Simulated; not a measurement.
`CO[Si](N)([SiH3])Cl` + H₂ → `N[SiH]([SiH3])Cl` + CH₃OH  (hydrogenolysis of the Si–O bond)

Calculated with an electronic-structure code (gas phase, PBE0-D4/def2-TZVP geometries, no zero-point term in ΔE). CCSD(T)/CBS is the MP2 limit (def2-TZVPP, def2-QZVPP) plus CCSD(T) − MP2 in def2-TZVPP, frozen cores. This one scheme is used for every species. DFT in def2-TZVPP. Each species was taken in one conformer, which may not be the lowest.

CCSD(T)/CBS gives +94.2 kJ/mol.

Q: Another level gave +100.4 kJ/mol. Which?
A. MP2/def2-TZVPP
B. PBE0-D4/def2-TZVPP
C. ωB97X-V/def2-TZVPP
D. PBE0/def2-TZVPP

A: A. MP2/def2-TZVPP 100.4, ωB97X-V 91.9, PBE0 77.8, PBE0-D4 86.3 kJ/mol.

Largest T1 diagnostic among the species: 0.011.

In def2-TZVPP, CCSD(T) changes the Hartree–Fock value by +14.4 kJ/mol (the triples alone add +4.0 kJ/mol) and MP2 changes it by +22.0 kJ/mol. The D4 term adds +15.0 kJ/mol with B3LYP and +8.5 kJ/mol with PBE0; it sums over pairs of atoms, weighted by their polarisabilities, and B3LYP, whose exchange is more repulsive, gets the larger term.

B3LYP here is the variant with VWN-RPA as its local correlation; programs differ in this.

CCSD(T)/CBS has its own doubt, a few kJ/mol and more with outer-core shells, so smaller differences from it don't rank the levels.

Wall times of runs on species here (2 to 14 atoms): PBE0-D4/def2-TZVPP single point (4 runs), 0.05 to 5.5 s each on 2 threads, plus one NVIDIA H100 GPU for one of the runs; CCSD(T)/def2-QZVPP single point (2 runs), 0.15 to 87 s each on 2 threads. The processor was AMD EPYC 7R13 (where recorded). Some hosts and some GPUs were shared with other jobs. The program was a development build.
